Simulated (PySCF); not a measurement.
C₂H₇Al, charge +3, doublet, geometry from GFN2-xTB of the parent state (such geometries of metal compounds can be far from the true shape) (a state made from the parent by changing its charge; the spin is typed, not shown lowest).

Input for PySCF:
```python
from pyscf import gto, scf

mol = gto.Mole()
mol.atom = '''
    Al    0.212454   -0.058624   -0.178344
    C    -0.477015   -1.822075    0.479365
    H     0.142714   -2.580972   -0.028122
    H    -1.531354   -1.973303    0.214135
    H    -0.363442   -1.924192    1.566413
    C     0.054228    1.938774   -0.124172
    H     0.871299    2.309986   -0.766121
    H     0.178313    2.333339    0.892581
    H    -0.909010    2.279887   -0.525191
    H     1.386300   -0.382826   -1.166386
'''
mol.basis = 'def2-svp'
mol.charge = 3
mol.spin = 1
mol.verbose = 4
mol.build()

mf = scf.UHF(mol)
mf.kernel()
```

Question: What Mulliken (on the basis functions themselves) charges in atom order does HF/def2-SVP (PySCF) give?

Answer: Al1 1.16, C2 -0.14, H3 0.31, H4 0.31, H5 0.31, C6 -0.14, H7 0.31, H8 0.31, H9 0.31, H10 0.25

Question: What total energy does HF/def2-SVP give?

Answer: -319.8313 Eh

Question: Give the HOMO energy at the level HF/def2-SVP.

Answer: -29.86 eV

Question: What is the computed <S^2> (HF/def2-SVP)?

Answer: 0.821

Question: Estimate the number of basis functions that HF/def2-SVP returns for this input.

Answer: 81

These values belong to the state on which the SCF converged, which isn't shown to be the lowest.
